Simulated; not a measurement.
Program: an electronic-structure code.

The input (input.yaml):

```yaml
crystal:
  lattice:
    - [5.048742, 0.0, 0.0]
    - [0.0, 5.048742, 0.0]
    - [0.0, 0.0, 16.800934]
  atoms:
    - { symbol: H, position: [0.4277868, 0.0, 0.0595205] }
    - { symbol: H, position: [0.0722132, 0.0, 0.0595205] }
    - { symbol: H, position: [0.9277868, 0.0, 0.0595205] }
    - { symbol: H, position: [0.5722132, 0.0, 0.0595205] }
    - { symbol: H, position: [0.4277868, 0.5, 0.0595205] }
    - { symbol: H, position: [0.0722132, 0.5, 0.0595205] }
    - { symbol: H, position: [0.9277868, 0.5, 0.0595205] }
    - { symbol: H, position: [0.5722132, 0.5, 0.0595205] }
    - { symbol: C, position: [0.25, 0.0, 0.0972982] }
    - { symbol: C, position: [0.75, 0.0, 0.0972982] }
    - { symbol: C, position: [0.25, 0.5, 0.0972982] }
    - { symbol: C, position: [0.75, 0.5, 0.0972982] }
    - { symbol: C, position: [0.25, 0.25, 0.1504202] }
    - { symbol: C, position: [0.75, 0.25, 0.1504202] }
    - { symbol: C, position: [0.25, 0.75, 0.1504202] }
    - { symbol: C, position: [0.75, 0.75, 0.1504202] }
    - { symbol: C, position: [-0.00601701, 0.2470106, 0.19934963] }
    - { symbol: C, position: [0.50600261, 0.2532392, 0.19934264] }
    - { symbol: C, position: [-0.00034732, 0.74789194, 0.20892795] }
    - { symbol: C, position: [0.50041815, 0.75202083, 0.20905908] }
    - { symbol: C, position: [-0.00402225, 0.0114383, 0.26069662] }
    - { symbol: C, position: [0.50019015, 0.01936181, 0.2571729] }
    - { symbol: C, position: [-0.00022754, 0.48055933, 0.25706256] }
    - { symbol: C, position: [0.50412492, 0.48852308, 0.26074313] }
    - { symbol: C, position: [0.24949426, 0.11300538, 0.29781327] }
    - { symbol: C, position: [0.73947122, 0.08885236, 0.30839811] }
    - { symbol: C, position: [0.25055982, 0.38697363, 0.29793121] }
    - { symbol: C, position: [0.76045885, 0.41098948, 0.3085435] }
    - { symbol: Cl, position: [0.64560218, -0.00176271, 0.40772184] }
    - { symbol: Cl, position: [0.22073481, 0.71825613, 0.79783717] }
    - { symbol: Cl, position: [0.85394797, 0.50098247, 0.40764966] }
    - { symbol: Ge, position: [0.64655974, 0.5877058, 0.76268872], spin: 1.0 }
    - { symbol: H, position: [0.6433282, 0.60033029, 0.66892791] }
    - { symbol: H, position: [0.64905415, 0.28345132, 0.78558334] }
magnetization:
  spin_polarized: true
basis:
  ecutwfc: 420.0
kpoints:
  mp_grid: { grid: [2, 2, 1] }
hamiltonian:
  xc: pbe
  pseudopotentials: { kind: paw, paw: { folder: soft_1 } }
scf:
  occupations: { method: gaussian, width: 0.05 }
  lower_state_search: "off"
  max_iter: 97
neb:
  images: 7
  f_tol: 0.03
  initial_path: idpp
  max_iterations: 15
  constraints: [{ sites: [0, 1, 2, 3, 4, 5, 6, 7, 8, 9, 10, 11, 12, 13, 14, 15] }]
  final_atoms:
    - { symbol: H, position: [0.42778688, 0.0, 0.0595205] }
    - { symbol: H, position: [0.07221316, 0.0, 0.0595205] }
    - { symbol: H, position: [0.92778692, 0.0, 0.0595205] }
    - { symbol: H, position: [0.5722132, 0.0, 0.0595205] }
    - { symbol: H, position: [0.42778688, 0.50000004, 0.0595205] }
    - { symbol: H, position: [0.07221316, 0.50000004, 0.0595205] }
    - { symbol: H, position: [0.92778692, 0.50000004, 0.0595205] }
    - { symbol: H, position: [0.5722132, 0.50000004, 0.0595205] }
    - { symbol: C, position: [0.25000002, 0.0, 0.09729816] }
    - { symbol: C, position: [0.75000006, 0.0, 0.09729816] }
    - { symbol: C, position: [0.25000002, 0.50000004, 0.09729816] }
    - { symbol: C, position: [0.75000006, 0.50000004, 0.09729816] }
    - { symbol: C, position: [0.25000002, 0.25000002, 0.15042021] }
    - { symbol: C, position: [0.75000006, 0.25000002, 0.15042021] }
    - { symbol: C, position: [0.25000002, 0.75000006, 0.15042021] }
    - { symbol: C, position: [0.75000006, 0.75000006, 0.15042021] }
    - { symbol: C, position: [1.124e-05, 0.24997535, 0.19950707] }
    - { symbol: C, position: [0.50000644, 0.2499759, 0.19951278] }
    - { symbol: C, position: [1.3e-05, 0.75000568, 0.20790315] }
    - { symbol: C, position: [0.49999282, 0.74999226, 0.20790288] }
    - { symbol: C, position: [0.00071533, 0.01395244, 0.25815277] }
    - { symbol: C, position: [0.49931201, 0.01392608, 0.25816165] }
    - { symbol: C, position: [-0.00070124, 0.4860158, 0.25819371] }
    - { symbol: C, position: [0.50072138, 0.48601293, 0.2581975] }
    - { symbol: C, position: [0.25001493, 0.0929287, 0.30070755] }
    - { symbol: C, position: [0.75002621, 0.09419776, 0.30652324] }
    - { symbol: C, position: [0.25003444, 0.40552473, 0.30653854] }
    - { symbol: C, position: [0.74999852, 0.40702106, 0.30072558] }
    - { symbol: Cl, position: [0.75022364, -0.01899813, 0.40730957] }
    - { symbol: Cl, position: [0.24972481, 0.51895722, 0.40751212] }
    - { symbol: Cl, position: [0.68217942, 0.61716785, 0.71333452] }
    - { symbol: Ge, position: [0.44684513, 0.39418355, 0.62543451] }
    - { symbol: H, position: [-0.34506942, 0.2318352, 0.57769038] }
    - { symbol: H, position: [0.25664094, 0.21834239, 0.67582008] }
  order_check: false
```

Run as:

```bash
$ dft run input.yaml --threads 2 --pin off --max-ram 5120MiB --backend cpu --events-out ev --progress --plain --runs-dir out
```

Q: What happens?

A: It did not converge within its limit.

```
[...]
Error: did not converge after 97 iterations: magnetization_residual = 3.36e-7 (threshold 1.00e-7), under the density mixer `msr1`, which `scf.mixing.algorithm: auto` chose by the deck's other keys (type `scf.mixing.algorithm: msr1` to keep it); raise `scf.max_iter`, which need not help a stalled SCF, or adjust the mixing (`scf.mixing`) or, under a smearing, its width (`scf.occupations.width`, in either direction: another width is another result); this run sums exchange and correlation on more …
```

Time and hardware: 3 timed runs behind this (inputs of 34 atoms; all unconverged or failed) lasted 5.2 to 18 min of wall time each, on 2 threads of Arm Neoverse V1. The hosts were shared with other jobs. The program was a development build.
